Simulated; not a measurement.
`F[SiH](F)[SiH](Cl)Cl` + `C#CC=C` → `F[SiH2][SiH](Cl)Cl` + `C#C/C=C/F`  (formal exchange of groups at the Si–F bond)

Isolated molecules relaxed with PBE0-D4/def2-TZVP; ΔE leaves out vibrations. CBS: MP2 limit from def2 TZ/QZ plus the TZ coupled-cluster correction, frozen cores. DFT in def2-TZVPP. Each species was taken in one conformer, which may not be the lowest.

CCSD(T)/CBS gives +225.6 kJ/mol.

**Question.** Another level gave +205.9 kJ/mol. Which?
A. revPBE-D4/def2-TZVPP
B. r2SCANh-D4/def2-TZVPP
C. BLYP/def2-TZVPP
D. BHLYP/def2-TZVPP

**Answer.** C. BLYP 205.9, revPBE-D4 200.5, r2SCANh-D4 214.1, BHLYP 219.8 kJ/mol.

**Question.** What do rigid-rotor, harmonic-oscillator terms from PBE0-D4/def2-TZVP frequencies (298.15 K, 1 bar) make of the CCSD(T)/CBS value? (An estimate is asked.)

**Answer.** The program gave: ΔZPE = -6.3 kJ/mol, ΔH = +219.0 kJ/mol, ΔS = -1 J/(mol·K), ΔG = +219.1 kJ/mol. Modes under 50 cm⁻¹ make the entropy rough.

Largest T1 diagnostic among the species: 0.013.

Leaving LDA and LC-ωPBE aside and taking each functional with its dispersion term where it has one, the values, not all of them listed here, spread over 22.5 kJ/mol, from PBE-D4 to BHLYP-D4. LDA lies −3.6 kJ/mol from PBE without D4. At CCSD(T), def2-SVP lies −32.6 kJ/mol from the extrapolated value and def2-TZVPP −5.2 kJ/mol. From BLYP to BHLYP (50 % exact exchange), in def2-TZVPP and without D4, ΔE moves by +13.9 kJ/mol.

CCSD(T)/CBS has its own doubt, a few kJ/mol and more with outer-core shells, so smaller differences from it don't rank the levels.

Wall times of runs on species here (8 atoms): revPBE-D4/def2-TZVPP single point (4 runs), 0.75 to 1.6 s each; PBE0-D4/def2-TZVPP single point (4 runs), 0.9 to 2.9 s each; r2SCANh-D4/def2-TZVPP single point (4 runs), 1.7 to 4.1 s each; PBE0-D4/def2-TZVP vibrational analysis (4 runs), 33 s to 1.7 min each. They ran on 2 to 4 threads of various Arm Neoverse and Intel Xeon processors. The hosts were shared with other jobs. The program was a development build.
